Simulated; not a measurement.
C2H7BO can be A, `BCOC`, or B, `BCCO`.

Program: an electronic-structure code. Geometries: PBE0-D4/def2-TZVP. ΔE: electronic, gas phase. CCSD(T)/CBS adds triple-zeta CCSD(T) − MP2 to the extrapolated MP2 energy (def2 sets, frozen cores). DFT in def2-TZVPP. Each species was taken in one conformer, which may not be the lowest.

(1) Which is lower in electronic energy at CCSD(T)/CBS, and by how much? (Estimate.)

(2) Give E(B) − E(A) in kJ/mol with HF/def2-TZVPP, PBE-D4, MP2/def2-TZVPP, CCSD(T)/def2-TZVPP, CCSD(T)/def2-SVP, PBE0-D4, B2PLYP. (Best estimate.)

(3) Does the order hold for the free energy at 298.15 K (harmonic terms from PBE0-D4)? (Estimate.)

Largest T1 diagnostic: 0.010.

Answers

(1) The calculation gave: B, by 50.5 kJ/mol.

(2) Computed: HF/def2-TZVPP -40.6, PBE-D4 -43.9, MP2/def2-TZVPP -52.0, CCSD(T)/def2-TZVPP -48.1, CCSD(T)/def2-SVP -42.7, PBE0-D4 -47.2, B2PLYP -44.0. None reverses the order clearly.

(3) The program gave: Yes: G(B) − G(A) = -50.2 kJ/mol, for one conformer each.

In def2-TZVPP, CCSD(T) changes the Hartree–Fock value by −7.5 kJ/mol (the triples alone add −0.1 kJ/mol) and MP2 changes it by −11.4 kJ/mol. Leaving LDA and LC-ωPBE aside and taking each functional with its dispersion term where it has one, the values, not all of them listed here, spread over 12.4 kJ/mol, from PBE-QIDH to BLYP-D4.

Wall times of runs on species here (11 atoms): BLYP-D4/def2-TZVPP single point (2 runs), 1.4 to 2.7 s each; LC-wPBE/def2-TZVPP single point (2 runs), 1.6 to 3.2 s each; PBE0-D4/def2-TZVP relaxation (2 runs), 20 to 23 s each; PBE0-D4/def2-TZVP vibrational analysis (2 runs), 74 s to 2.5 min each. They ran on 2 threads of Arm Neoverse V1 or Intel Xeon 6975P-C. The hosts were shared, so the times are rough. The program was a development build.
